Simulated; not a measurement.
Reaction (atomization): `C[Si]C(C)C` → 4 C• + 10 H• + Si•

Gas-phase electronic energies from the program, PBE0-D4/def2-TZVP geometries. CCSD(T)/CBS is the MP2 limit (def2-TZVPP, def2-QZVPP) plus CCSD(T) − MP2 in def2-TZVPP, frozen cores. This one scheme is used for every species, atoms too. For atomizations the MP2-based limit and the directly extrapolated one differ by several kJ/mol either way, and by 10 to 25 for some Ge, Se and Sn compounds, so smaller differences from it don't rank the levels. DFT in def2-TZVPP. HSE06 is defined as in plane-wave codes. Open shells (•) are unrestricted, without spin–orbit coupling. Spin–orbit coupling would lower the free atoms: a little for C, Si. Each species was taken in one conformer, which may not be the lowest.

```
        level  ΔE (kJ/mol)
    r2SCAN-D4       5646.0
     HSE06-D4       5672.3
       B2PLYP       5582.5
     PBE-QIDH       5626.0
       revPBE       5515.4
         PBE0       5640.9
 MP2/def2-SVP       5411.0
MP2/CBS(def2)       5674.6
```

(1) What does CCSD(T)/CBS give? (An estimate is asked.)

Largest T1 diagnostic among the species: 0.012.

Results:

(1) The program gave: +5642.5 kJ/mol. The listed levels differ from it by 3.5, 29.8, -60.0, -16.5, -127.1, -1.6, -231.5, 32.1 kJ/mol.

From r2SCAN to r2SCAN0 (25 % exact exchange), in def2-TZVPP and without D4, ΔE moves by −45.2 kJ/mol: exact exchange takes away binding that semilocal exchange gives to molecules. Leaving LDA and LC-ωPBE aside and taking each functional with its dispersion term where it has one, the values, not all of them listed here, spread over 191.0 kJ/mol, from BHLYP-D4 to PBE-D4. LDA lies +674.9 kJ/mol from PBE without D4, its usual overbinding. At CCSD(T), def2-SVP lies −239.9 kJ/mol from the extrapolated value and def2-TZVPP −121.0 kJ/mol: correlation converges slowly with the basis, and small sets miss more of it in the bonded molecule than in its fragments.

Wall times of runs on species here (15 atoms): LC-wPBE/def2-TZVPP single point, 3.7 s; PBE0-D4/def2-TZVPP single point, 4 s; r2SCAN-D4/def2-TZVPP single point, 6.5 s; CCSD(T)/def2-SVP single point, 9 s; MP2/def2-QZVPP single point, 44 s; CCSD(T)/def2-TZVPP single point, 18 min. They ran on 4 threads of Arm Neoverse V1. The hosts were shared, and the program was a development build.
